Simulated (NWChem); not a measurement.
# CH₇AlO; SMILES of its parts CO.[AlH3]

```xyz
10

Al    -0.0739    -1.2883    -0.0598
H     -0.7107    -1.1303    -1.5268
H      1.3775    -1.9624     0.0289
H     -1.0994    -1.4309     1.1586
C     -0.3389     1.7178     0.0134
O      0.5630     0.6075     0.2351
H      0.1299     2.6402     0.3652
H     -1.2263     1.5026     0.6082
H     -0.6080     1.7915    -1.0441
H      1.4065     0.7568    -0.2236
```
Atoms are numbered in this order, from 1.

Computed with NWChem. All runs use the structure optimised with B3LYP/6-31G* (spherical d). GIAO values for the isolated, static molecule; σ is the absolute isotropic shielding, δ = σ(reference) − σ with the isolated reference molecule computed at the same levels (13C: tetramethylsilane, 1H: tetramethylsilane, 17O: water).

```
level                                 σ Al1 (ppm)  δ H2 (rotor mean) (ppm)  δ C5 (ppm)  δ O6 (ppm)  δ H7 (rotor mean) (ppm)  δ H10 (ppm)
------------------------------------  -----------  -----------------------  ----------  ----------  -----------------------  -----------
LDA (Slater exchange, VWN5)/pcSseg-1        354.1                     4.87        61.3        19.4                     3.84         1.55
BHandHLYP/pcSseg-1                          416.2                     4.08        56.9         8.9                     3.80         1.89
KT2/pcSseg-1                                395.5                     4.58        59.5        15.8                     3.78         1.42
PBE0/pcSseg-1                               400.8                     4.36        58.1        11.6                     3.78         1.64
```
